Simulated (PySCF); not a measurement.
## Two-component Hartree-Fock for Db⁷⁷⁺ (dubnium, charge +77)

Start: [Ar] 3d10. Calculated with PySCF 2.14 in an uncontracted even-tempered set (15 s from 31 bohr⁻², ratio 2.8; 13 p from 40 bohr⁻², ratio 2.8; 8 d from 40 bohr⁻², ratio 2.8; 3 f from 140 bohr⁻², ratio 3): generalised Hartree-Fock with the X2C-1e Hamiltonian and a Gaussian nucleus; one run each with spin-orbit coupling (SO) switched off, then screened by Boettger's factors.

| spinor shell | electrons | ε, spin-free (eV) | ε, screened SO (eV) | weight of nominal j (screened SO) | rms radius, screened SO (bohr) |
| --- | --- | --- | --- | --- | --- |
| 1s1/2 | 2 | -167614.2 | -167434.8 | 1.000 | 0.0122 |
| 2s1/2 | 2 | -37691.6 | -37637.8 | 1.000 | 0.0499 |
| 2p1/2 | 2 | -30872.6 | -36662.5 | 1.000 | 0.0411 |
| 3s1/2 | 2 | -13764.6 | -13750.0 | 1.000 | 0.126 |
| 3p1/2 | 2 | -11869.7 | -13319.4 | 1.000 | 0.119 |
| 3p3/2 | 4 | -11869.7 | -11398.9 | 1.000 | 0.140 |
| 3d3/2 | 4 | -10575.9 | -10791.7 | 1.000 | 0.119 |
| 3d5/2 | 6 | -10575.9 | -10431.3 | 1.000 | 0.124 |

Question: Where does 2p3/2 lie, and what is the 2p spin-orbit splitting (screened SO)?

Answer: At -29065.3 eV, 7597.2 eV above 2p1/2.

```csv
quantity,spin-free,screened SO
E (hartree),-33434.95742,-33645.73933
M_J,0,0
⟨J²⟩,0.000,0.000
⟨L²⟩,0.000,0.332
⟨S²⟩,0.000,0.332
```

Breit and QED terms are absent; they matter most for the inner s and p1/2 levels.

Densities and radii are taken from the X2C orbitals without a picture-change correction, which distorts them close to the nucleus.

Without spin-orbit coupling the j labels of p, d and f shells carry no meaning; the spin-free column gives the mean over the occupied spinors of each nl shell.
